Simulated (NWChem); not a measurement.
```tsv
	SMILES	formula	geometry optimised at
A	F[CH]	CHF, singlet	PBE0/def2-SVP
B	[Rb][I]	RbI	PBE0/def2-SVP
C	[Ag][I]	AgI	PBE0/def2-SVP
D	[SiH]F	SiHF, singlet	PBE0/def2-SVP
```

Problem. Rank by vertical ionisation energy (ΔSCF), lowest first, as NWChem gives it at CAM-B3LYP/def2-SVP; def2 core potentials past Kr.

Solution. B (7.55 eV), C (8.97 eV), D (9.64 eV), A (10.42 eV)
